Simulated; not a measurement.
Valence configurations of the mendelevium ion Md3+ (all share [Rn]). All-electron calculation, scalar-relativistic Kohn-Sham, r2SCAN, spin-polarised, spherical densities, finite nucleus; open shells are filled with parallel spins first (spin-orbit coupling, left out, can overturn this in heavy ions); meta-GGA in the generalised Kohn-Sham scheme; Fermi nuclear charge, rms radius 5.89 fm (estimated from 0.836 A^(1/3) + 0.57 fm). Program: a radial shooting solver on a logarithmic mesh with Libxc functionals. Energies are relative to 5f12; eigenvalues in eV for spin up.

valence	E (eV)	moment (Bohr magnetons)	e(5f)	e(6d)	e(7p)	e(7s)
5f12	0.000	2	-36.647	-	-	-
5f11.5 7p0.5	9.695	3	-41.284	-	-18.675	-
5f11 7s1	12.533	4	-44.311	-	-	-27.525
5f11 6d1	12.840	4	-42.200	-25.598	-	-
5f11 7p1	20.588	4	-45.939	-	-20.180	-
5f10.5 7s1.5	21.207	4	-48.298	-	-	-28.351
5f10.5 7s0.5 7p1	28.736	5	-49.846	-	-21.079	-29.419
5f10 7s2	30.715	4	-52.311	-	-	-29.103
5f9.5 7s1.5 7p1	49.591	6	-57.946	-	-22.384	-31.611
5f9.5 7s0.5 7p2	57.299	7	-59.376	-	-23.358	-32.530

NIST lists [Rn] 5f12 as the ground configuration; this level of theory agrees among the configurations tried. The energies are those of spherical high-spin densities, not of single terms.

Timing: 10 timed runs behind this took 0.32 to 0.35 s of wall time each (median 0.33 s), on one thread (processor not recorded).
